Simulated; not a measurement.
Md85+, 16 electrons, occupied as [Ne] 3s2 3p4. Method: scalar-relativistic Kohn-Sham, SCAN, spin-unpolarised, spherical densities, finite nucleus; meta-GGA in the generalised Kohn-Sham scheme; Fermi nuclear charge, rms radius 5.89 fm (estimated from 0.836 A^(1/3) + 0.57 fm); computed with a radial shooting solver on a logarithmic mesh with Libxc functionals.

Radial electron density D(r) = 4 pi r^2 rho(r):

r (bohr),D(r) (e/bohr)
0.0008493,30.13
0.001046,38.46
0.001298,49.01
0.001598,61.12
0.001983,75.66
0.002461,91.82
0.00303,108.1
0.003761,124.5
0.004668,138.4
0.005747,147.2
0.007132,149.8
0.008852,145.3
0.0109,136.0
0.01353,126.9
0.01665,125.5
0.02067,137.3
0.02565,160.0
0.03158,179.4
0.0392,177.9
0.04865,145.8
0.0599,100.7
0.07434,68.73
0.09226,64.16
0.1136,65.85
0.141,50.61
0.1736,25.28
0.2154,7.087
0.2674,1.022
0.3292,0.07471
0.4086,0.001918

D(r) has 3 maxima, at r = 0.00691, 0.0350, 0.107 bohr, and minima at 0.0155, 0.0859 bohr, inside which lie 1.87, 10.53 electrons.

The calculation behind this needed 0.09 s of wall time on one thread (processor not recorded).
